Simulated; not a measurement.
`B[Se]C=O` + `C1CO1` → `BC1CO1` + `O=C[SeH]` at 500 K and 1 bar (formal exchange of groups at a B–Se bond).

Gas-phase electronic energies from the program, PBE0-D4/def2-TZVP geometries. CCSD(T)/CBS adds triple-zeta CCSD(T) − MP2 to the extrapolated MP2 energy (def2 sets, frozen cores). For Se outer-core shells are correlated without core-valence functions, which leaves a few kJ/mol of doubt a bond. Scalar relativity is left out up to krypton. Each species was taken in one conformer, which may not be the lowest.

```csv
species,CCSD(T)/CBS energy (Eh),H − E (kJ/mol),S (J/(mol·K))
`B[Se]C=O`,-2540.51661,139.8,355.9
`C1CO1`,-153.62649,174.4,272.6
`BC1CO1`,-179.00293,211.9,325.7
`O=C[SeH]`,-2515.10866,94.8,311.2
```

H − E and S are ideal-gas, rigid-rotor, harmonic terms from PBE0-D4/def2-TZVP, for one conformer and one mirror image of each species. 1 Eh = 2625.50 kJ/mol, R = 8.31446 J/(mol·K).

By hand: ΔE, ΔH, ΔS and ΔG.

ΔE = (-179.00293) + (-2515.10866) − (-2540.51661) − (-153.62649) = 0.03151 Eh = 82.7 kJ/mol. Δ(H − E) = 211.9 + 94.8 − 139.8 − 174.4 = -7.5, so ΔH = 75.2 kJ/mol. ΔS = 325.7 + 311.2 − 355.9 − 272.6 = 8.4 J/(mol·K). ΔG = 75.2 − 500 × (8.4)/1000 = 71.0 kJ/mol.

By hand: the equilibrium constant, and the temperature at which ΔG would vanish if ΔH and ΔS stayed fixed.

log₁₀ K = −ΔG/(RT ln 10) = -7.4. ΔG = 0 at ΔH/ΔS = 8952 K, far beyond where these terms or the molecules hold.

The number of gas molecules stays the same, so ΔS is small and ΔH decides. A doubt of 5 kJ/mol in ΔE shifts log₁₀ K by 0.5 here. Other conformers and mirror images would add mixing entropy, several J/(mol·K) or more a flexible species. These are equilibria of isolated gas molecules and say nothing of rates. Largest T1 diagnostic: 0.016 (customary marks: 0.02 for closed shells, 0.045 for open ones).

Wall times of runs on species here (5 to 9 atoms): PBE0-D4/def2-TZVP relaxation (4 runs), 6.5 to 52 s each; PBE0-D4/def2-TZVP vibrational analysis (4 runs), 15 s to 2.1 min each. They ran on 2 threads of various AMD EPYC and Arm Neoverse processors (where recorded). Some hosts were shared, so the times are rough. The program was a development build.
